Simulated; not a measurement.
Consider the ligand exchange at a Mg–C bond: `C[CH2][Mg][O][SiH3]` + NH₃ → `[NH2][Mg][O][SiH3]` + `CC`.

Isolated molecules relaxed with PBE0-D4/def2-TZVP; ΔE leaves out vibrations. CBS: MP2 limit from def2 TZ/QZ plus the TZ coupled-cluster correction, frozen cores. This one scheme is used for every species. DFT in def2-TZVPP. B3LYP here is the variant with VWN-RPA as its local correlation; programs differ in this. HSE06 is defined as in plane-wave codes. For Mg outer-core shells are correlated without core-valence functions, which leaves a few kJ/mol of doubt a bond. Each species was taken in one conformer, which may not be the lowest.

| level | ΔE (kcal/mol) | difference from CCSD(T)/CBS |
| --- | --- | --- |
| LDA (SPW92) | -18.4 | 1.5 |
| PBE-D4 | -18.4 | 1.5 |
| revPBE-D4 | -18.5 | 1.4 |
| r2SCAN-D4 | -21.3 | -1.4 |
| B97M-V | -20.1 | -0.2 |
| PBE0-D4 | -19.4 | 0.5 |
| r2SCANh-D4 | -21.3 | -1.4 |
| HSE06-D4 | -19.3 | 0.6 |
| BHLYP-D4 | -21.7 | -1.8 |
| CAM-B3LYP-D4 | -21.5 | -1.6 |
| ωB97X-V | -21.0 | -1.1 |
| ωB97M-V | -20.2 | -0.3 |
| B2PLYP | -21.2 | -1.3 |
| PBE-QIDH | -20.7 | -0.8 |
| revPBE | -18.9 | 1.0 |
| r2SCAN | -21.4 | -1.5 |
| PBE0 | -19.6 | 0.3 |
| B3LYP | -21.0 | -1.1 |
| r2SCANh | -21.4 | -1.5 |
| r2SCAN0 | -21.5 | -1.6 |
| HSE06 | -19.5 | 0.4 |
| BHLYP | -22.1 | -2.2 |
| CAM-B3LYP | -21.8 | -1.9 |
| LC-ωPBE | -21.6 | -1.7 |
| RPA@PBE/def2-TZVPP | -19.3 | 0.6 |
| HF/def2-SVP | -24.9 | -5.0 |
| MP2/def2-SVP | -23.3 | -3.4 |
| CCSD/def2-SVP | -22.9 | -3.0 |
| CCSD(T)/def2-SVP | -22.4 | -2.5 |
| HF/def2-TZVPP | -23.7 | -3.8 |
| MP2/def2-TZVPP | -21.0 | -1.1 |
| SCS-MP2/def2-TZVPP | -21.5 | -1.6 |
| CCSD/def2-TZVPP | -20.9 | -1.0 |
| CCSD(T)/def2-TZVPP | -20.2 | -0.3 |
| HF/def2-QZVPP | -23.9 | -4.0 |
| MP2/def2-QZVPP | -20.9 | -1.0 |
| SCS-MP2/def2-QZVPP | -21.4 | -1.5 |
| HF/CBS(def2) | -23.9 | -4.0 |
| MP2/CBS(def2) | -20.6 | -0.7 |
| CCSD/CBS(def2) | -20.5 | -0.6 |
| CCSD(T)/CBS | -19.9 | 0 |

Largest T1 diagnostic among the species: 0.010.

From BLYP to BHLYP (50 % exact exchange), in def2-TZVPP and without D4, ΔE moves by −1.8 kcal/mol. Leaving LDA and LC-ωPBE aside and taking each functional with its dispersion term where it has one, the values spread over 3.3 kcal/mol, from BHLYP-D4 to PBE-D4. In def2-TZVPP, CCSD(T) changes the Hartree–Fock value by +3.5 kcal/mol (the triples alone add +0.7 kcal/mol) and MP2 changes it by +2.7 kcal/mol.

CCSD(T)/CBS has its own doubt, a few kJ/mol and more with outer-core shells, so smaller differences from it don't rank the levels.

Wall times of runs on species here (4 to 13 atoms): revPBE-D4/def2-TZVPP single point (4 runs), 0.56 to 2.5 s each on 2 to 4 threads; BHLYP-D4/def2-TZVPP single point (4 runs), 0.65 to 3.8 s each on 2 to 4 threads; r2SCAN-D4/def2-TZVPP single point (4 runs), 1.1 to 6.5 s each on 2 to 4 threads; HSE06-D4/def2-TZVPP single point, 4 s on 2 threads; PBE0-D4/def2-TZVP relaxation (4 runs), 2.4 to 22 s each on 2 to 4 threads; CCSD(T)/def2-QZVPP single point (2 runs), 10 s to 4.8 min each on 2 threads. They ran on AMD EPYC 7R13 or AMD EPYC 9R14 (where recorded). Some hosts were shared with other jobs. The program was a development build.
